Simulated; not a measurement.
Problem. Coherent X-ray form factor from a spherical all-electron density. Calculated with a radial shooting solver on a logarithmic mesh with Libxc functionals: scalar-relativistic Kohn-Sham, HCTH/407, spin-unpolarised, spherical densities, point nucleus.

sin(theta)/lambda (1/angstrom),f0 (electrons)
0.05,98.154
0.1,95.740
0.15,92.094
0.2,87.656
0.25,82.861
0.3,78.055
0.4,69.227
0.5,61.881
0.6,55.887
0.8,46.741
1,40.064
1.25,33.794
1.5,28.786
2,21.025

The species is in the configuration that NIST lists as its ground one. Which atom or ion scatters so?

Solution. The nobelium ion No3+, [Rn] 5f13. Extrapolating in s^2 from the first two rows gives f0(0) = 99.0, near the electron count 99; among species with that count, the fall with angle is slower the higher Z, and the table is that of Z = 102; from so few rows the species is fixed only to a neighbour or two.

Timing: the run behind this took 0.2 s of wall time on one thread (processor not recorded).
